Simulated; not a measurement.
Geometry (Å), basis def2-TZVPD:
```xyz
3

Ta     0.00201     0.00148     0.02351
H      0.19357    -1.58666    -0.78495
H     -0.34064     1.47890    -0.93164
```

Output of a run of the program:

```
Functional definition: wB97X
integrals: 0.03 GiB planned
486 factors; their error is unknown
integrals: 0.07 GiB planned
161 factors; integrals over basis functions are off by at most 3.0e-5 eV
mean field: 0.29 GiB planned
mean field evaluation 1: about -1578.7623 eV, gradient 8.5e0 eV
mean field evaluation 2: about -1579.3478 eV, gradient 6.5e0 eV
mean field evaluation 4: about -1579.6721 eV, gradient 7.6e-1 eV
mean field evaluation 8: about -1579.7561 eV, gradient 1.1e-1 eV
mean field evaluation 16: about -1579.7441 eV, gradient 1.0e-2 eV
mean field evaluation 32: about -1579.7441 eV, gradient 3.0e-5 eV
mean field -1579.74414149 eV, -58.0545264107 hartree, gradient 7.7e-6 eV, S^2 6.006776; 5 other end points of the search recorded, 0 dependent functions left out
reference -1579.74412686 eV, -58.0545258729 hartree; 10, 6 occupied and 51, 55 virtual orbitals, 486 factors
Total energy: -1579.74412686 eV, -58.0545258729 hartree
```

Q: Write an input that produces this run.

A: This is not unique; one that fits is 
Input:
```yaml
crystal:
  periodic: [false, false, false]
  atoms:
    - {symbol: Ta, position_ang: [0.00201461, 0.00147624, 0.02351490]}
    - {symbol: H, position_ang: [0.19356976, -1.58666482, -0.78495125]}
    - {symbol: H, position_ang: [-0.34063629, 1.47889920, -0.93163676]}
basis:
  gaussian:
    orbitals: def2-TZVPD
hamiltonian:
  xc: {name: wB97X}
total_charge: -1
magnetization: {spin_polarized: true, initial_magnetization: 4}
```
